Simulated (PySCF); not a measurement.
Constitutional and geometric isomers with formula C3H7N. All species are isolated molecules in the gas phase. One relaxed conformer stands for each flexible species; it need not be the lowest. Strings in code marks are SMILES.

Computed with PBE0-D4/def2-TZVP run with PySCF. All candidates: neutral, multiplicity 1. Excitations are Tamm–Dancoff values on a coarser integration grid. The basis has no diffuse functions, so Rydberg states are missing or too high.

```
Quantity              Result
-------------------  -------
S1 excitation (TDA)  5.80 eV
T1 excitation (TDA)  3.94 eV
HOMO–LUMO gap        6.72 eV
```

### Question
Say which member has these values.
A. `C=NCC` (C–N–C–C torsion 122°)
B. `NC1CC1`
C. `C=CNC` (C–C–N–C torsion 152°)
D. `C/C=C\N`

### Answer
C, `C=CNC` (C–C–N–C torsion 152°). The others give `C=NCC` (C–N–C–C torsion 122°): 5.04 eV, 4.11 eV, 7.04 eV; `NC1CC1`: 6.71 eV, 6.33 eV, 8.22 eV; `C/C=C\N`: 5.46 eV, 4.07 eV, 6.77 eV
